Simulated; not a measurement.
Charge is removed step by step from the 7s level of Mc, starting from [Rn] 5f14 6d10 7s2 7p3. Method: scalar-relativistic Kohn-Sham, PBEsol, spin-unpolarised, spherical densities, finite nucleus; Fermi nuclear charge, rms radius 6.1 fm (estimated from 0.836 A^(1/3) + 0.57 fm); computed with a radial shooting solver on a logarithmic mesh with Libxc functionals.

removed (e) = 0: E - E(0) (eV) 0.000; eigenvalue (eV) -18.507; E minus straight line (eV) 0.000
removed (e) = 0.125: E - E(0) (eV) 2.377; eigenvalue (eV) -19.552; E minus straight line (eV) -0.481
removed (e) = 0.25: E - E(0) (eV) 4.886; eigenvalue (eV) -20.621; E minus straight line (eV) -0.829
removed (e) = 0.375: E - E(0) (eV) 7.530; eigenvalue (eV) -21.712; E minus straight line (eV) -1.042
removed (e) = 0.5: E - E(0) (eV) 10.312; eigenvalue (eV) -22.824; E minus straight line (eV) -1.118
removed (e) = 0.625: E - E(0) (eV) 13.234; eigenvalue (eV) -23.954; E minus straight line (eV) -1.054
removed (e) = 0.75: E - E(0) (eV) 16.297; eigenvalue (eV) -25.101; E minus straight line (eV) -0.848
removed (e) = 0.875: E - E(0) (eV) 19.506; eigenvalue (eV) -26.264; E minus straight line (eV) -0.497
removed (e) = 1: E - E(0) (eV) 22.860; eigenvalue (eV) -27.442; E minus straight line (eV) 0.000

Removing the whole electron costs 22.860 eV by Delta-SCF, against 18.507 eV from minus the eigenvalue at the starting occupation. Slater's transition state (half an electron removed) gives 22.824 eV. Integrating minus the eigenvalue over the occupation (Janak's theorem) gives 22.874 eV. In this scalar-relativistic scheme the density is built from large components alone, so the theorem holds only approximately. The mean slope of the eigenvalue, de/dn, is 8.94 eV per electron.

Cost: 9 timed runs behind this needed 0.16 to 0.19 s of wall time each (median 0.17 s), on one thread (processor not recorded).
